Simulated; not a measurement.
Values are calculated unless marked as measured or tabulated.
Fractional charge and spin in the 6p shell of curium: the spin-up occupation runs from 2 to 3 and the spin-down occupation from 2 to 3; the fullest corner is Cm+, [Hg] 5f(up 3.5, down 3.5) 7s2 6p(up 3, down 3). Code: a radial shooting solver on a logarithmic mesh with Libxc functionals. Model: scalar-relativistic Kohn-Sham, r2SCAN, spin-polarised, spherical densities, finite nucleus; meta-GGA in the generalised Kohn-Sham scheme; Fermi nuclear charge, rms radius of each element as measured or else 0.836 A^(1/3) + 0.57 fm. Energy (eV) above the fullest corner. The planes named below are the two flat planes that join the four corners, with an edge along up + down = one added electron.

\begin{tabular}{lrrr}
down \ up & 2 & 2.5 & 3 \\ \hline
2 & 91.366 & 64.125 & 39.670 \\
2.5 & 64.125 & 39.983 & 18.538 \\
3 & 39.670 & 18.538 & 0.000 \\
\end{tabular}

Corners above the fullest one (they belong to Cm2+ and the next ion): (up 3, down 2) 39.670 eV, (up 2, down 3) 39.670 eV, (up 2, down 2) 91.366 eV. With half an added electron in each spin the energy lies 0.313 eV from the planes, and with half an added electron in spin up alone -1.393 eV. The planes are only a guide here: the flat-plane condition holds for ground states with one frontier orbital, while this shell lies below other occupied shells, so the corners above the fullest one are inner-hole states and not the ground states of those ions.

Run times: 6 timed runs behind this took 0.39 to 0.46 s of wall time each (median 0.41 s), on one thread (processor not recorded).
